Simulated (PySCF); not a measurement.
The aim was a calculation of AlF3 (SMILES [F][Al]([F])[F]), singlet, at a GFN2-xTB geometry (such geometries of metal compounds can be far from the true shape) with PySCF with CCSD/STO-3G.

Input for PySCF:
```python
from pyscf import gto, scf, cc

mol = gto.Mole()
mol.atom = '''
    Al    0.000000   -0.000000   -0.000000
    F    -0.020933    1.630854    0.037916
    F     1.423183   -0.797103   -0.027175
    F    -1.402250   -0.833751   -0.010741
'''
mol.basis = 'sto-3g'
mol.charge = 1
mol.spin = 0
mol.verbose = 4
mol.build()

mf = scf.RHF(mol)
mf.kernel()

mycc = cc.CCSD(mf)
mycc.kernel()
print('E(CCSD) = %.10f' % mycc.e_tot)
```

Output, abridged:

```
Traceback (most recent call last):
  File "input.py", line 14, in <module>
  File "site-packages/pyscf/gto/mole.py", line 2604, in build
  File "site-packages/pyscf/gto/mole.py", line 2392, in nelec
RuntimeError: Electron number 39 and spin 0 are not consistent
Note mol.spin = 2S = Nalpha - Nbeta, not 2S+1
```

Task: Why isn't this the intended calculation, and what should change?

Result: The charge was typed as 1. The program stops before any SCF cycle: `RuntimeError: Electron number 39 and spin 0 are not consistent`. Mend: charge=0.
```diff
 mol.basis = 'sto-3g'
-mol.charge = 1
+mol.charge = 0
 mol.spin = 0
```
The mended run converges to -533.33650 Eh.
